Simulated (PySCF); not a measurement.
PySCF input for Ni(CO)2 (C2NiO2), SMILES [O+]#[C-]->[Ni]<-[C-]#[O+], multiplicity 1, PBE/def2-TZVP. Geometry: B3LYP-D3(BJ)/def2-SVP. The multiplicity is an assumed one; other spin states were not compared.

```python
import numpy as np
from pyscf import gto, scf, dft, lo
from pyscf.data import radii
from pyscf.prop.polarizability import rks as pol

mol = gto.M(
    atom='''
    Ni   -0.00000000   -0.00000000   -0.48454607
    O    -0.00000000   -2.61320038    0.73933925
    C     0.00000001   -1.63133578    0.14482183
    O    -0.00000000    2.61320038    0.73933925
    C     0.00000001    1.63133578    0.14482183
    ''',
    basis='def2-TZVP',
    charge=0,
    spin=0,
    symmetry=True,
    max_memory=1600,
    verbose=4,
)
mf = dft.RKS(mol, xc='pbe').density_fit(auxbasis='def2-universal-jkfit')
mf.grids.level = 3
mf.conv_tol = 1e-10
mf.max_cycle = 100
mf.kernel()
mf.analyze()

# [left out here: the lines that compute and print the populations, bond orders and multipoles]
```

Output:

```
PySCF version 2.14.0

[INPUT] verbose = 4
[INPUT] num. atoms = 5
[INPUT] num. electrons = 56
[INPUT] charge = 0
[INPUT] spin (= nelec alpha-beta = 2S) = 0
[INPUT] symmetry True subgroup None
[INPUT] Mole.unit = angstrom
[INPUT] Symbol           X                Y                Z      unit          X                Y                Z       unit  Magmom
[INPUT]  1 Ni     0.000000000000   0.000000000000  -0.484546070000 AA    0.000000000000   0.000000000000  -0.915659367034 Bohr   0.0
[INPUT]  2 O      0.000000000000  -2.613200380000   0.739339250000 AA    0.000000000000  -4.938233026809   1.397148695641 Bohr   0.0
[INPUT]  3 C      0.000000010000  -1.631335780000   0.144821830000 AA    0.000000018897  -3.082777841404   0.273673595558 Bohr   0.0
[INPUT]  4 O      0.000000000000   2.613200380000   0.739339250000 AA    0.000000000000   4.938233026809   1.397148695641 Bohr   0.0
[INPUT]  5 C      0.000000010000   1.631335780000   0.144821830000 AA    0.000000018897   3.082777841404   0.273673595558 Bohr   0.0

nuclear repulsion = 252.274163013328
point group symmetry = C2v
symmetry origin: [4.04941312e-09 0.00000000e+00 6.34413157e-17]
symmetry axis x: [-1.00000000e+00  8.20330479e-26  1.11604458e-09]
symmetry axis y: [-4.09756634e-26 -1.00000000e+00  2.22044605e-16]
symmetry axis z: [-1.11604458e-09 -1.11022302e-16 -1.00000000e+00]
num. orbitals of irrep A1 = 62
num. orbitals of irrep A2 = 25
num. orbitals of irrep B1 = 30
num. orbitals of irrep B2 = 52
number of shells = 59
number of NR pGTOs = 276
number of NR cGTOs = 169
basis = def2-TZVP
ecp = {}


[settings echo left out]
init E= -1734.4212790137
HOMO (A1) = 0.00878881244451435  LUMO (A1) = 0.0852994646335077  gap/eV = 2.08196
cycle= 1 E= -1707.53580061321  delta_E= 26.9  |g|= 9.41  |ddm|= 18.5
HOMO (A1) = -0.945118902576631  LUMO (A1) = -0.788543324071568  gap/eV = 4.26064
cycle= 2 E= -1571.44068586372  delta_E=  136  |g|= 25.1  |ddm|= 30.6
[...]
MO #92 (A1 #37), energy= 2.09557992588671 occ= 0
MO #93 (B1 #16), energy= 2.11590630195316 occ= 0
MO #94 (B2 #29), energy= 2.17337541693676 occ= 0
MO #95 (A1 #38), energy= 2.45334779226652 occ= 0
MO #96 (A2 #13), energy= 2.553867098574 occ= 0
MO #97 (B2 #30), energy= 2.55443293146313 occ= 0
MO #98 (B1 #17), energy= 2.55630823709115 occ= 0
MO #99 (A1 #39), energy= 2.55738868128923 occ= 0
MO #100 (B1 #18), energy= 2.60267796334119 occ= 0
MO #101 (B2 #31), energy= 2.63455756274922 occ= 0
MO #102 (A2 #14), energy= 2.69521123701812 occ= 0
MO #103 (A1 #40), energy= 2.70332283619032 occ= 0
MO #104 (B2 #32), energy= 2.71382635506189 occ= 0
MO #105 (A2 #15), energy= 2.73411087286503 occ= 0
MO #106 (B1 #19), energy= 2.79597920785431 occ= 0
MO #107 (B2 #33), energy= 2.80515060152759 occ= 0
MO #108 (A1 #41), energy= 2.81211083477321 occ= 0
MO #109 (A2 #16), energy= 2.84436070289248 occ= 0
MO #110 (B2 #34), energy= 2.85793789066999 occ= 0
MO #111 (A1 #42), energy= 2.86690804921236 occ= 0
MO #112 (B1 #20), energy= 2.86867877923366 occ= 0
MO #113 (A1 #43), energy= 2.87872165844712 occ= 0
MO #114 (B2 #35), energy= 2.88479987349155 occ= 0
MO #115 (A2 #17), energy= 2.90196662804258 occ= 0
MO #116 (B1 #21), energy= 2.93971154285979 occ= 0
MO #117 (A1 #44), energy= 3.01138253816458 occ= 0
MO #118 (B2 #36), energy= 3.06683383912245 occ= 0
MO #119 (A1 #45), energy= 3.07599259884367 occ= 0
MO #120 (B2 #37), energy= 3.19074474801982 occ= 0
MO #121 (A1 #46), energy= 3.28660165054939 occ= 0
MO #122 (B1 #22), energy= 3.47975386410914 occ= 0
MO #123 (A2 #18), energy= 3.48359107755717 occ= 0
MO #124 (B2 #38), energy= 3.51102557262201 occ= 0
MO #125 (A1 #47), energy= 3.61713534625261 occ= 0
MO #126 (A1 #48), energy= 3.86231047733685 occ= 0
MO #127 (B2 #39), energy= 3.89690337324831 occ= 0
MO #128 (B2 #40), energy= 4.06391129334838 occ= 0
MO #129 (A1 #49), energy= 4.07117751658156 occ= 0
MO #130 (B1 #23), energy= 4.08298103773972 occ= 0
MO #131 (A1 #50), energy= 4.14969434936375 occ= 0
MO #132 (A2 #19), energy= 4.25817011386828 occ= 0
MO #133 (B2 #41), energy= 4.71057036993795 occ= 0
MO #134 (A1 #51), energy= 4.84854121523083 occ= 0
MO #135 (A2 #20), energy= 4.97359230483957 occ= 0
MO #136 (B2 #42), energy= 4.97363979811935 occ= 0
MO #137 (B1 #24), energy= 4.97369611526562 occ= 0
MO #138 (A1 #52), energy= 4.97369699409229 occ= 0
MO #139 (A2 #21), energy= 5.32465202715406 occ= 0
MO #140 (B2 #43), energy= 5.33556426175784 occ= 0
MO #141 (B1 #25), energy= 5.3462817987806 occ= 0
MO #142 (A1 #53), energy= 5.34994895034266 occ= 0
MO #143 (B1 #26), energy= 5.4340039485365 occ= 0
MO #144 (A1 #54), energy= 5.44308056741281 occ= 0
MO #145 (B1 #27), energy= 5.47610060136236 occ= 0
MO #146 (A2 #22), energy= 5.48441945363875 occ= 0
MO #147 (B2 #44), energy= 5.50130742503455 occ= 0
MO #148 (A1 #55), energy= 5.72725430712412 occ= 0
MO #149 (B2 #45), energy= 5.74033242348145 occ= 0
MO #150 (A2 #23), energy= 6.1110312307648 occ= 0
MO #151 (B1 #28), energy= 6.11133825932365 occ= 0
MO #152 (B2 #46), energy= 6.11168184366913 occ= 0
MO #153 (A1 #56), energy= 6.11384449189107 occ= 0
MO #154 (B1 #29), energy= 6.11543623830425 occ= 0
MO #155 (A2 #24), energy= 6.15535863129888 occ= 0
MO #156 (A1 #57), energy= 6.18533070761939 occ= 0
MO #157 (B2 #47), energy= 6.18920366670348 occ= 0
MO #158 (B2 #48), energy= 6.42324213584446 occ= 0
MO #159 (A1 #58), energy= 6.44945712062573 occ= 0
MO #160 (B1 #30), energy= 6.58696880194378 occ= 0
MO #161 (A2 #25), energy= 6.59955636447898 occ= 0
MO #162 (A1 #59), energy= 6.60485198061903 occ= 0
MO #163 (B2 #49), energy= 6.60857855590102 occ= 0
MO #164 (B2 #50), energy= 6.92271838761257 occ= 0
MO #165 (A1 #60), energy= 6.92938030683854 occ= 0
MO #166 (B2 #51), energy= 22.2748869701245 occ= 0
MO #167 (A1 #61), energy= 22.3446872980594 occ= 0
MO #168 (B2 #52), energy= 43.3122200678102 occ= 0
MO #169 (A1 #62), energy= 43.3338014783887 occ= 0
 ** Mulliken pop on meta-lowdin orthogonal AOs  **
 ** Mulliken pop  **
pop of  0 Ni 1s           1.99999
pop of  0 Ni 2s           1.99974
pop of  0 Ni 3s           1.99939
pop of  0 Ni 4s           0.72087
pop of  0 Ni 5s           0.00382
pop of  0 Ni 6s           0.00087
pop of  0 Ni 2px          1.99996
pop of  0 Ni 2py          1.99996
pop of  0 Ni 2pz          1.99996
pop of  0 Ni 3px          1.99990
pop of  0 Ni 3py          1.99980
pop of  0 Ni 3pz          1.99987
pop of  0 Ni 4px          0.00098
pop of  0 Ni 4py          0.00937
pop of  0 Ni 4pz          0.00225
pop of  0 Ni 5px          0.00011
pop of  0 Ni 5py          0.00079
pop of  0 Ni 5pz          0.00025
pop of  0 Ni 3dxy         1.71834
pop of  0 Ni 3dyz         1.70412
pop of  0 Ni 3dz^2        1.83355
pop of  0 Ni 3dxz         1.90034
pop of  0 Ni 3dx2-y2      1.81016
pop of  0 Ni 4dxy         0.00216
pop of  0 Ni 4dyz         0.00547
pop of  0 Ni 4dz^2        0.00178
pop of  0 Ni 4dxz         0.00177
pop of  0 Ni 4dx2-y2      0.00048
pop of  0 Ni 5dxy         0.00130
pop of  0 Ni 5dyz         0.00291
pop of  0 Ni 5dz^2        0.00157
pop of  0 Ni 5dxz         0.00172
pop of  0 Ni 5dx2-y2      0.00070
pop of  0 Ni 6dxy         0.00045
pop of  0 Ni 6dyz         0.00108
pop of  0 Ni 6dz^2        0.00061
pop of  0 Ni 6dxz         0.00002
pop of  0 Ni 6dx2-y2      0.00167
pop of  0 Ni 4f-3         0.00002
pop of  0 Ni 4f-2         0.00000
pop of  0 Ni 4f-1         0.00000
pop of  0 Ni 4f+0         0.00001
pop of  0 Ni 4f+1         0.00000
pop of  0 Ni 4f+2         0.00001
pop of  0 Ni 4f+3         0.00001
pop of  1 O 1s            1.99993
pop of  1 O 2s            1.64700
pop of  1 O 3s            0.01002
pop of  1 O 4s            0.00107
pop of  1 O 5s            0.00004
pop of  1 O 2px           1.45239
pop of  1 O 2py           1.53485
pop of  1 O 2pz           1.49586
pop of  1 O 3px           0.00349
pop of  1 O 3py           0.00349
pop of  1 O 3pz           0.00364
pop of  1 O 4px           0.00013
pop of  1 O 4py           0.00013
pop of  1 O 4pz           0.00017
pop of  1 O 3dxy          0.00260
pop of  1 O 3dyz          0.00766
pop of  1 O 3dz^2         0.00223
pop of  1 O 3dxz          0.00098
pop of  1 O 3dx2-y2       0.00540
pop of  1 O 4dxy          0.00006
pop of  1 O 4dyz          0.00053
pop of  1 O 4dz^2         0.00007
pop of  1 O 4dxz          0.00003
pop of  1 O 4dx2-y2       0.00035
pop of  1 O 4f-3          0.00033
pop of  1 O 4f-2          0.00012
pop of  1 O 4f-1          0.00025
pop of  1 O 4f+0          0.00024
pop of  1 O 4f+1          0.00000
pop of  1 O 4f+2          0.00066
pop of  1 O 4f+3          0.00012
pop of  2 C 1s            1.99986
pop of  2 C 2s            1.37410
pop of  2 C 3s            0.02500
pop of  2 C 4s            0.00084
pop of  2 C 5s            0.00032
pop of  2 C 2px           0.71772
pop of  2 C 2py           0.95563
pop of  2 C 2pz           0.84613
pop of  2 C 3px           0.00283
pop of  2 C 3py           0.01135
pop of  2 C 3pz           0.00733
pop of  2 C 4px           0.00009
pop of  2 C 4py           0.00177
pop of  2 C 4pz           0.00053
pop of  2 C 3dxy          0.00329
pop of  2 C 3dyz          0.00322
pop of  2 C 3dz^2         0.00252
pop of  2 C 3dxz          0.00106
pop of  2 C 3dx2-y2       0.00258
pop of  2 C 4dxy          0.00053
pop of  2 C 4dyz          0.00030
pop of  2 C 4dz^2         0.00043
pop of  2 C 4dxz          0.00017
pop of  2 C 4dx2-y2       0.00031
pop of  2 C 4f-3          0.00080
pop of  2 C 4f-2          0.00035
pop of  2 C 4f-1          0.00074
pop of  2 C 4f+0          0.00048
pop of  2 C 4f+1          0.00001
pop of  2 C 4f+2          0.00130
pop of  2 C 4f+3          0.00049
pop of  3 O 1s            1.99993
pop of  3 O 2s            1.64700
pop of  3 O 3s            0.01002
pop of  3 O 4s            0.00107
pop of  3 O 5s            0.00004
pop of  3 O 2px           1.45239
pop of  3 O 2py           1.53485
pop of  3 O 2pz           1.49586
pop of  3 O 3px           0.00349
pop of  3 O 3py           0.00349
pop of  3 O 3pz           0.00364
pop of  3 O 4px           0.00013
pop of  3 O 4py           0.00013
pop of  3 O 4pz           0.00017
pop of  3 O 3dxy          0.00260
pop of  3 O 3dyz          0.00766
pop of  3 O 3dz^2         0.00223
pop of  3 O 3dxz          0.00098
pop of  3 O 3dx2-y2       0.00540
pop of  3 O 4dxy          0.00006
pop of  3 O 4dyz          0.00053
pop of  3 O 4dz^2         0.00007
pop of  3 O 4dxz          0.00003
pop of  3 O 4dx2-y2       0.00035
pop of  3 O 4f-3          0.00033
pop of  3 O 4f-2          0.00012
pop of  3 O 4f-1          0.00025
pop of  3 O 4f+0          0.00024
pop of  3 O 4f+1          0.00000
pop of  3 O 4f+2          0.00066
pop of  3 O 4f+3          0.00012
pop of  4 C 1s            1.99986
pop of  4 C 2s            1.37410
pop of  4 C 3s            0.02500
pop of  4 C 4s            0.00084
pop of  4 C 5s            0.00032
pop of  4 C 2px           0.71772
pop of  4 C 2py           0.95563
pop of  4 C 2pz           0.84613
pop of  4 C 3px           0.00283
pop of  4 C 3py           0.01135
pop of  4 C 3pz           0.00733
pop of  4 C 4px           0.00009
pop of  4 C 4py           0.00177
pop of  4 C 4pz           0.00053
pop of  4 C 3dxy          0.00329
pop of  4 C 3dyz          0.00322
pop of  4 C 3dz^2         0.00252
pop of  4 C 3dxz          0.00106
pop of  4 C 3dx2-y2       0.00258
pop of  4 C 4dxy          0.00053
pop of  4 C 4dyz          0.00030
pop of  4 C 4dz^2         0.00043
pop of  4 C 4dxz          0.00017
pop of  4 C 4dx2-y2       0.00031
pop of  4 C 4f-3          0.00080
pop of  4 C 4f-2          0.00035
pop of  4 C 4f-1          0.00074
pop of  4 C 4f+0          0.00048
pop of  4 C 4f+1          0.00001
pop of  4 C 4f+2          0.00130
pop of  4 C 4f+3          0.00049
 [note: PySCF takes these on meta-Lowdin orbitals]
 ** Mulliken atomic charges  **
charge of    0Ni =      0.27185
charge of    1O =     -0.17386
charge of    2C =      0.03794
charge of    3O =     -0.17386
charge of    4C =      0.03794
Dipole moment(X, Y, Z, Debye): -0.00000, -0.00000, -1.41970
Mulliken charges [ 0.3069 -0.0184 -0.1351 -0.0184 -0.1351] spin [0. 0. 0. 0. 0.]
lowdin charges [-0.0095  0.2798 -0.2751  0.2798 -0.2751] spin [0. 0. 0. 0. 0.]
meta_lowdin charges [ 0.2718 -0.1739  0.0379 -0.1739  0.0379] spin [0. 0. 0. 0. 0.]
IAO charges [ 0.2934 -0.1921  0.0454 -0.1921  0.0454] spin [0. 0. 0. 0. 0.]
bond order Ni1-O2: Mayer 0.145, Wiberg (Lowdin) 0.294
bond order Ni1-C3: Mayer 1.113, Wiberg (Lowdin) 1.617
bond order O2-C3: Mayer 2.274, Wiberg (Lowdin) 3.094
bond order Ni1-O4: Mayer 0.145, Wiberg (Lowdin) 0.294
bond order Ni1-C5: Mayer 1.113, Wiberg (Lowdin) 1.617
bond order C3-C5: Mayer 0.043, Wiberg (Lowdin) 0.130
bond order O4-C5: Mayer 2.274, Wiberg (Lowdin) 3.094
dipole / D [-0.      0.     -1.4197] traceless quadrupole (Buckingham) / D A [[ 2.4709  0.      0.    ]
 [ 0.     -5.5149 -0.    ]
 [ 0.     -0.      3.044 ]]
ESP charges [ 0.2531 -0.0665 -0.06   -0.0665 -0.06  ]
Isotropic polarizability 56.9758035493
Polarizability anisotropy 54.0964475583
```

The run converged.
